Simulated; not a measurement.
Coherent X-ray form factor from a spherical all-electron density. All-electron calculation, scalar-relativistic Kohn-Sham, LDA (Slater exchange, Perdew-Wang correlation), spin-polarised, spherical densities, finite nucleus; Fermi nuclear charge, rms radius of each element as measured or else 0.836 A^(1/3) + 0.57 fm. Program: a radial shooting solver on a logarithmic mesh with Libxc functionals.

| sin(theta)/lambda (1/angstrom) | f0 (electrons) |
|---|---|
| 0.05 | 105.724 |
| 0.1 | 102.301 |
| 0.15 | 97.629 |
| 0.2 | 92.527 |
| 0.25 | 87.471 |
| 0.3 | 82.649 |
| 0.4 | 73.875 |
| 0.5 | 66.290 |
| 0.6 | 59.849 |
| 0.8 | 49.857 |
| 1 | 42.671 |
| 1.25 | 36.146 |
| 1.5 | 31.148 |
| 2 | 23.307 |

The species is in the configuration that NIST lists as its ground one. Which atom or ion scatters so?

Answer. The hassium ion Hs+, [Rn] 5f14 6d5 7s(up 1, down 1). Extrapolating in s^2 from the first two rows gives f0(0) = 106.9, near the electron count 107; among species with that count, the fall with angle is slower the higher Z, and the table is that of Z = 108; from so few rows the species is fixed only to a neighbour or two.

The calculation behind this took 0.26 s (wall time) on one thread (processor not recorded).
